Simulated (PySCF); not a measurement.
Chain-length series, n-germane fluoro/fluoro (end groups after the name). Gas-phase values, no solvent. One relaxed conformer stands for each flexible species; it need not be the lowest. Strings in code marks are SMILES.

The numbers are results of PySCF 2.14.0 with PBE0-D3(BJ)/def2-TZVP // PBE-D3(BJ)/def2-SVP, not measurements. All candidates: neutral, multiplicity 1. Excitations are Tamm–Dancoff values on a coarser integration grid. The basis has no diffuse functions, so Rydberg states are missing or too high.

The LUMO comes out as -1.69 eV and the T1 excitation (TDA) comes out as 4.26 eV. The HOMO is -7.27 eV.

Say which member has these values.
(A) `[F][GeH2][F]`
(B) `[F][GeH2][GeH2][GeH2][GeH2][GeH2][GeH2][GeH2][GeH2][F]`
(C) `[F][GeH2][GeH2][GeH2][GeH2][F]`
(D) `[F][GeH2][GeH2][GeH2][F]` (F–Ge–Ge–Ge torsion 178°, Ge–Ge–Ge–F torsion 178°)

B, `[F][GeH2][GeH2][GeH2][GeH2][GeH2][GeH2][GeH2][GeH2][F]`. The others give `[F][GeH2][F]`: -0.11 eV, 7.53 eV, -10.07 eV; `[F][GeH2][GeH2][GeH2][F]` (F–Ge–Ge–Ge torsion 178°, Ge–Ge–Ge–F torsion 178°): -1.45 eV, 5.01 eV, -8.30 eV; `[F][GeH2][GeH2][GeH2][GeH2][F]`: -1.40 eV, 4.84 eV, -7.96 eV
